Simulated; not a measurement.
The numbers below are computed, except where a source is named.
All-electron atom: the sulfur ion S7+ in [He] 2s2 2p4.5 3p0.5 (fractional occupations, a model configuration). Code: a radial shooting solver on a logarithmic mesh with Libxc functionals. Model: Dirac Kohn-Sham, PBEsol, spin-unpolarised, spherical densities, finite nucleus; open shells fill j = l - 1/2 first; Fermi nuclear charge, rms radius 3.2611 fm.

Normalised radial functions P(r) = r R(r) (large component), r in bohr:

```
   r/bohr * 2p3/2, o 3s1/2, + 3p1/2 (the largest magnitude, 1.5, reaches the edge; | marks zero, & curves that meet)
 0.009822                             & o
  0.01229                             &  o
   0.0155                             +* o
  0.01954                             +*  o
  0.02445                             |&   o
  0.03083                             |+*  o
  0.03858                             |+ *  o
  0.04865                             | + * o
  0.06086                             |  + o*
  0.07676                             |   +o  *
   0.0968                             |  o +     *
   0.1211                             |o    +        *
   0.1527                           o |       +          *
   0.1911                       o     |        +            *
    0.241                    o        |         +               *
   0.3015                   o         |        +                 *
   0.3802                    o        |      +                  *
   0.4794                        o    | +                    *
   0.5998                         +   | o              *
   0.7564                  +          |          &
   0.9464             +               |     *         o
    1.193           +                 |  *              o
    1.493              +              |*             o
    1.883                   +         *        o
    2.375                        +    *   o
    2.971                           + *o
    3.747                             &
```

2p3/2: eigenvalue -320.14 eV, 0 radial nodes, <r> = 0.414 bohr, 90 % of the charge inside 0.681 bohr. 3s1/2 (empty): eigenvalue -121.96 eV, 2 radial nodes at r = 0.128, 0.559 bohr, <r> = 1.25 bohr, 90 % of the charge inside 1.82 bohr. 3p1/2: eigenvalue -108.44 eV, 1 radial node at r = 0.516 bohr, <r> = 1.27 bohr, 90 % of the charge inside 1.89 bohr.

The calculation behind this needed 0.07 s on one thread (processor not recorded).
